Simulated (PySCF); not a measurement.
PySCF job for Al(SiH3)3 (AlH9Si3), SMILES [SiH3][Al]([SiH3])[SiH3], PBE/def2-TZVP. Geometry: PBE-D3(BJ)/def2-SVP. The structure was generated by enumeration; whether it is a known compound was not checked.

```python
import numpy as np
from pyscf import gto, scf, dft, lo
from pyscf.data import radii
from pyscf.prop.polarizability import rks as pol

mol = gto.M(
    atom='''
    Al   -0.00287175   -0.00223860    0.00226235
    Si    2.31712410   -0.40408916   -0.72966856
    H     2.71714271   -1.84615343   -0.52758064
    H     3.25288469    0.43155137    0.11447954
    H     2.57504364   -0.05027751   -2.17291911
    Si   -0.78198230   -0.87565514    2.17239799
    H    -1.78512066   -1.98117154    1.93235370
    H    -1.49232231    0.19335979    2.96808781
    H     0.31609299   -1.44270875    3.03654795
    Si   -1.53395949    1.28072792   -1.44344275
    H    -2.90722254    1.49077395   -0.85696059
    H    -1.70501117    0.57790838   -2.77016272
    H    -0.95070717    2.64204878   -1.74326971
    ''',
    basis='def2-TZVP',
    charge=0,
    spin=0,
    max_memory=1600,
    verbose=4,
)
mf = dft.RKS(mol, xc='pbe').density_fit(auxbasis='def2-universal-jkfit')
mf.grids.level = 3
mf.conv_tol = 1e-10
mf.max_cycle = 100
mf.kernel()
mf.analyze()

# [left out here: the lines that compute and print the populations, bond orders and multipoles]
```

Log of the run:

```
PySCF version 2.14.0

[INPUT] verbose = 4
[INPUT] num. atoms = 13
[INPUT] num. electrons = 64
[INPUT] charge = 0
[INPUT] spin (= nelec alpha-beta = 2S) = 0
[INPUT] symmetry False subgroup None
[INPUT] Mole.unit = angstrom
[INPUT] Symbol           X                Y                Z      unit          X                Y                Z       unit  Magmom
[INPUT]  1 Al    -0.002871750000  -0.002238600000   0.002262350000 AA   -0.005426820998  -0.004230340902   0.004275221898 Bohr   0.0
[INPUT]  2 Si     2.317124100000  -0.404089160000  -0.729668560000 AA    4.378729945629  -0.763617842306  -1.378873740106 Bohr   0.0
[INPUT]  3 H      2.717142710000  -1.846153430000  -0.527580640000 AA    5.134655563259  -3.488724366626  -0.996982918223 Bohr   0.0
[INPUT]  4 H      3.252884690000   0.431551370000   0.114479540000 AA    6.147061178891   0.815513897981   0.216334977466 Bohr   0.0
[INPUT]  5 H      2.575043640000  -0.050277510000  -2.172919110000 AA    4.866127238403  -0.095010724125  -4.106222008734 Bohr   0.0
[INPUT]  6 Si    -0.781982300000  -0.875655140000   2.172397990000 AA   -1.477732381257  -1.654748394168   4.105237234656 Bohr   0.0
[INPUT]  7 H     -1.785120660000  -1.981171540000   1.932353700000 AA   -3.373389146703  -3.743871616383   3.651619268790 Bohr   0.0
[INPUT]  8 H     -1.492322310000   0.193359790000   2.968087810000 AA   -2.820080455478   0.365397046603   5.608873074560 Bohr   0.0
[INPUT]  9 H      0.316092990000  -1.442708750000   3.036547950000 AA    0.597329180995  -2.726324415014   5.738243989609 Bohr   0.0
[INPUT] 10 Si    -1.533959490000   1.280727920000  -1.443442750000 AA   -2.898763322277   2.420225008884  -2.727711473989 Bohr   0.0
[INPUT] 11 H     -2.907222540000   1.490773950000  -0.856960590000 AA   -5.493854383762   2.817154479136  -1.619420814646 Bohr   0.0
[INPUT] 12 H     -1.705011170000   0.577908380000  -2.770162720000 AA   -3.222004150624   1.092088563291  -5.234848861280 Bohr   0.0
[...]
MO #161 energy= 1.92062712657103   occ= 0
MO #162 energy= 1.9230711323366    occ= 0
MO #163 energy= 1.9277444602382    occ= 0
MO #164 energy= 1.93164416599824   occ= 0
MO #165 energy= 1.94897017583467   occ= 0
MO #166 energy= 1.95952451151489   occ= 0
MO #167 energy= 2.16622177536534   occ= 0
MO #168 energy= 2.16691334852925   occ= 0
MO #169 energy= 2.1808786013333    occ= 0
MO #170 energy= 2.23621780895471   occ= 0
MO #171 energy= 2.23885246659919   occ= 0
MO #172 energy= 2.25670361493306   occ= 0
MO #173 energy= 2.25800763984512   occ= 0
MO #174 energy= 2.25939347055949   occ= 0
MO #175 energy= 2.26773774903626   occ= 0
MO #176 energy= 2.40919234747541   occ= 0
MO #177 energy= 2.41343499426449   occ= 0
MO #178 energy= 2.56361269577186   occ= 0
MO #179 energy= 2.58716405997473   occ= 0
MO #180 energy= 2.58804955441688   occ= 0
MO #181 energy= 2.72967864246421   occ= 0
MO #182 energy= 2.7319080671826    occ= 0
MO #183 energy= 2.74437975522164   occ= 0
MO #184 energy= 2.7569763244515    occ= 0
MO #185 energy= 2.76532375316282   occ= 0
MO #186 energy= 2.76690513210745   occ= 0
MO #187 energy= 6.01376877052398   occ= 0
MO #188 energy= 6.02117423185716   occ= 0
MO #189 energy= 6.02311575441971   occ= 0
MO #190 energy= 6.02490987106419   occ= 0
MO #191 energy= 6.06460761984255   occ= 0
MO #192 energy= 6.07023564087935   occ= 0
MO #193 energy= 6.07067668376368   occ= 0
MO #194 energy= 6.11485691044705   occ= 0
MO #195 energy= 6.11511895771219   occ= 0
MO #196 energy= 7.3322085691434    occ= 0
MO #197 energy= 9.03175463845484   occ= 0
MO #198 energy= 9.34191587638355   occ= 0
MO #199 energy= 9.34369131568839   occ= 0
MO #200 energy= 10.272915166481    occ= 0
MO #201 energy= 10.2789871606789   occ= 0
MO #202 energy= 10.3213620040145   occ= 0
 ** Mulliken pop on meta-lowdin orthogonal AOs  **
 ** Mulliken pop  **
pop of  0 Al 1s           1.99998
pop of  0 Al 2s           1.99957
pop of  0 Al 3s           1.10636
pop of  0 Al 4s           0.00394
pop of  0 Al 5s           0.00025
pop of  0 Al 2px          1.99973
pop of  0 Al 2py          1.99966
pop of  0 Al 2pz          1.99972
pop of  0 Al 3px          0.70242
pop of  0 Al 3py          0.26408
pop of  0 Al 3pz          0.63302
pop of  0 Al 4px          0.00631
pop of  0 Al 4py          0.00298
pop of  0 Al 4pz          0.00572
pop of  0 Al 5px          0.00093
pop of  0 Al 5py          0.00051
pop of  0 Al 5pz          0.00086
pop of  0 Al 6px          0.00008
pop of  0 Al 6py          0.00008
pop of  0 Al 6pz          0.00008
pop of  0 Al 3dxy         0.00138
pop of  0 Al 3dyz         0.00176
pop of  0 Al 3dz^2        0.00178
pop of  0 Al 3dxz         0.00244
pop of  0 Al 3dx2-y2      0.00164
pop of  0 Al 4dxy         0.00060
pop of  0 Al 4dyz         0.00056
pop of  0 Al 4dz^2        0.00086
pop of  0 Al 4dxz         0.00114
pop of  0 Al 4dx2-y2      0.00066
pop of  0 Al 4f-3         0.00026
pop of  0 Al 4f-2         0.00063
pop of  0 Al 4f-1         0.00043
pop of  0 Al 4f+0         0.00048
pop of  0 Al 4f+1         0.00039
pop of  0 Al 4f+2         0.00032
pop of  0 Al 4f+3         0.00037
pop of  1 Si 1s           1.99998
pop of  1 Si 2s           1.99956
pop of  1 Si 3s           1.14901
pop of  1 Si 4s           0.00209
pop of  1 Si 5s           0.00022
pop of  1 Si 2px          1.99978
pop of  1 Si 2py          1.99978
pop of  1 Si 2pz          1.99978
pop of  1 Si 3px          0.99098
pop of  1 Si 3py          0.87110
pop of  1 Si 3pz          0.87541
pop of  1 Si 4px          0.00472
pop of  1 Si 4py          0.00596
pop of  1 Si 4pz          0.00642
pop of  1 Si 5px          0.00014
pop of  1 Si 5py          0.00034
pop of  1 Si 5pz          0.00043
pop of  1 Si 6px          0.00006
pop of  1 Si 6py          0.00007
pop of  1 Si 6pz          0.00007
pop of  1 Si 3dxy         0.00156
pop of  1 Si 3dyz         0.00382
pop of  1 Si 3dz^2        0.00547
pop of  1 Si 3dxz         0.00234
pop of  1 Si 3dx2-y2      0.00505
pop of  1 Si 4dxy         0.00135
pop of  1 Si 4dyz         0.00036
pop of  1 Si 4dz^2        0.00158
pop of  1 Si 4dxz         0.00130
pop of  1 Si 4dx2-y2      0.00077
pop of  1 Si 4f-3         0.00032
pop of  1 Si 4f-2         0.00006
pop of  1 Si 4f-1         0.00030
pop of  1 Si 4f+0         0.00061
pop of  1 Si 4f+1         0.00015
pop of  1 Si 4f+2         0.00006
pop of  1 Si 4f+3         0.00038
pop of  2 H 1s            1.04510
pop of  2 H 2s            0.00289
pop of  2 H 3s            0.00041
pop of  2 H 2px           0.00023
pop of  2 H 2py           0.00236
pop of  2 H 2pz           0.00005
pop of  3 H 1s            1.04322
pop of  3 H 2s            0.00285
pop of  3 H 3s            0.00042
pop of  3 H 2px           0.00108
pop of  3 H 2py           0.00075
pop of  3 H 2pz           0.00077
pop of  4 H 1s            1.04872
pop of  4 H 2s            0.00291
pop of  4 H 3s            0.00041
pop of  4 H 2px           0.00011
pop of  4 H 2py           0.00015
pop of  4 H 2pz           0.00242
pop of  5 Si 1s           1.99998
pop of  5 Si 2s           1.99956
pop of  5 Si 3s           1.14890
pop of  5 Si 4s           0.00209
pop of  5 Si 5s           0.00022
pop of  5 Si 2px          1.99978
pop of  5 Si 2py          1.99978
pop of  5 Si 2pz          1.99978
pop of  5 Si 3px          0.88306
pop of  5 Si 3py          0.88537
pop of  5 Si 3pz          0.96886
pop of  5 Si 4px          0.00646
pop of  5 Si 4py          0.00574
pop of  5 Si 4pz          0.00491
pop of  5 Si 5px          0.00045
pop of  5 Si 5py          0.00029
pop of  5 Si 5pz          0.00016
pop of  5 Si 6px          0.00007
pop of  5 Si 6py          0.00007
pop of  5 Si 6pz          0.00006
pop of  5 Si 3dxy         0.00592
pop of  5 Si 3dyz         0.00360
pop of  5 Si 3dz^2        0.00275
pop of  5 Si 3dxz         0.00408
pop of  5 Si 3dx2-y2      0.00189
pop of  5 Si 4dxy         0.00176
pop of  5 Si 4dyz         0.00123
pop of  5 Si 4dz^2        0.00063
pop of  5 Si 4dxz         0.00164
pop of  5 Si 4dx2-y2      0.00011
pop of  5 Si 4f-3         0.00013
pop of  5 Si 4f-2         0.00077
pop of  5 Si 4f-1         0.00019
pop of  5 Si 4f+0         0.00026
pop of  5 Si 4f+1         0.00023
pop of  5 Si 4f+2         0.00007
pop of  5 Si 4f+3         0.00022
pop of  6 H 1s            1.04320
pop of  6 H 2s            0.00285
pop of  6 H 3s            0.00042
pop of  6 H 2px           0.00116
pop of  6 H 2py           0.00139
pop of  6 H 2pz           0.00005
pop of  7 H 1s            1.04499
pop of  7 H 2s            0.00290
pop of  7 H 3s            0.00041
pop of  7 H 2px           0.00060
pop of  7 H 2py           0.00126
pop of  7 H 2pz           0.00077
pop of  8 H 1s            1.04870
pop of  8 H 2s            0.00292
pop of  8 H 3s            0.00041
pop of  8 H 2px           0.00138
pop of  8 H 2py           0.00039
pop of  8 H 2pz           0.00091
pop of  9 Si 1s           1.99998
pop of  9 Si 2s           1.99956
pop of  9 Si 3s           1.14896
pop of  9 Si 4s           0.00209
pop of  9 Si 5s           0.00022
pop of  9 Si 2px          1.99978
pop of  9 Si 2py          1.99978
pop of  9 Si 2pz          1.99978
pop of  9 Si 3px          0.91436
pop of  9 Si 3py          0.90516
pop of  9 Si 3pz          0.91786
pop of  9 Si 4px          0.00588
pop of  9 Si 4py          0.00542
pop of  9 Si 4pz          0.00580
pop of  9 Si 5px          0.00034
pop of  9 Si 5py          0.00024
pop of  9 Si 5pz          0.00033
pop of  9 Si 6px          0.00007
pop of  9 Si 6py          0.00006
pop of  9 Si 6pz          0.00006
pop of  9 Si 3dxy         0.00398
pop of  9 Si 3dyz         0.00416
pop of  9 Si 3dz^2        0.00239
pop of  9 Si 3dxz         0.00443
pop of  9 Si 3dx2-y2      0.00328
pop of  9 Si 4dxy         0.00062
pop of  9 Si 4dyz         0.00089
pop of  9 Si 4dz^2        0.00154
pop of  9 Si 4dxz         0.00059
pop of  9 Si 4dx2-y2      0.00173
pop of  9 Si 4f-3         0.00002
pop of  9 Si 4f-2         0.00035
pop of  9 Si 4f-1         0.00045
pop of  9 Si 4f+0         0.00019
pop of  9 Si 4f+1         0.00003
pop of  9 Si 4f+2         0.00041
pop of  9 Si 4f+3         0.00044
pop of  10 H 1s           1.04900
pop of  10 H 2s           0.00291
pop of  10 H 3s           0.00041
pop of  10 H 2px          0.00222
pop of  10 H 2py          0.00006
pop of  10 H 2pz          0.00039
pop of  11 H 1s           1.04397
pop of  11 H 2s           0.00288
pop of  11 H 3s           0.00042
pop of  11 H 2px          0.00005
pop of  11 H 2py          0.00052
pop of  11 H 2pz          0.00205
pop of  12 H 1s           1.04401
pop of  12 H 2s           0.00287
pop of  12 H 3s           0.00041
pop of  12 H 2px          0.00036
pop of  12 H 2py          0.00213
pop of  12 H 2pz          0.00013
 [note: PySCF takes these on meta-Lowdin orbitals]
 ** Mulliken atomic charges  **
charge of    0Al =      0.25805
charge of    1Si =      0.06861
charge of    2H =     -0.05103
charge of    3H =     -0.04909
charge of    4H =     -0.05471
charge of    5Si =      0.06891
charge of    6H =     -0.04907
charge of    7H =     -0.05093
charge of    8H =     -0.05470
charge of    9Si =      0.06877
charge of   10H =     -0.05500
charge of   11H =     -0.04989
charge of   12H =     -0.04991
Dipole moment(X, Y, Z, Debye): -0.01195, -0.00816,  0.01080
Mulliken charges [ 0.417  -0.103  -0.0117 -0.0129 -0.0117 -0.103  -0.0128 -0.0117 -0.0115
 -0.1028 -0.0116 -0.0123 -0.0121] spin [0. 0. 0. 0. 0. 0. 0. 0. 0. 0. 0. 0. 0.]
lowdin charges [-0.0198  0.054  -0.0154 -0.0126 -0.0193  0.0539 -0.0127 -0.0152 -0.0194
  0.054  -0.0196 -0.0138 -0.0139] spin [0. 0. 0. 0. 0. 0. 0. 0. 0. 0. 0. 0. 0.]
meta_lowdin charges [ 0.258   0.0686 -0.051  -0.0491 -0.0547  0.0689 -0.0491 -0.0509 -0.0547
  0.0688 -0.055  -0.0499 -0.0499] spin [0. 0. 0. 0. 0. 0. 0. 0. 0. 0. 0. 0. 0.]
IAO charges [ 0.3247  0.1206 -0.0758 -0.074  -0.0793  0.1209 -0.074  -0.0757 -0.0793
  0.1208 -0.0795 -0.0748 -0.0748] spin [0. 0. 0. 0. 0. 0. 0. 0. 0. 0. 0. 0. 0.]
bond order Al1-Si2: Mayer 0.895, Wiberg (Lowdin) 1.140
bond order Si2-H3: Mayer 0.930, Wiberg (Lowdin) 0.942
bond order Si2-H4: Mayer 0.926, Wiberg (Lowdin) 0.937
bond order Si2-H5: Mayer 0.933, Wiberg (Lowdin) 0.948
bond order Al1-Si6: Mayer 0.897, Wiberg (Lowdin) 1.141
bond order Si6-H7: Mayer 0.926, Wiberg (Lowdin) 0.938
bond order Si6-H8: Mayer 0.929, Wiberg (Lowdin) 0.942
bond order Si6-H9: Mayer 0.933, Wiberg (Lowdin) 0.948
bond order Al1-Si10: Mayer 0.896, Wiberg (Lowdin) 1.140
bond order Si10-H11: Mayer 0.933, Wiberg (Lowdin) 0.948
bond order Si10-H12: Mayer 0.927, Wiberg (Lowdin) 0.940
bond order Si10-H13: Mayer 0.928, Wiberg (Lowdin) 0.940
dipole / D [-0.0119 -0.0082  0.0108] traceless quadrupole (Buckingham) / D A [[-2.9633  2.8109  1.505 ]
 [ 2.8109  4.5369  4.4916]
 [ 1.505   4.4916 -1.5735]]
ESP charges [ 5.777e-01 -1.894e-01 -5.000e-04 -6.000e-04 -3.000e-04 -1.997e-01
  3.700e-03  1.800e-03  1.300e-03 -2.057e-01  4.100e-03  3.100e-03
  4.500e-03]
Isotropic polarizability 137.11702314
Polarizability anisotropy 32.2013817916
```

Self-consistency was reached.

Cost: very roughly 80 core-seconds.
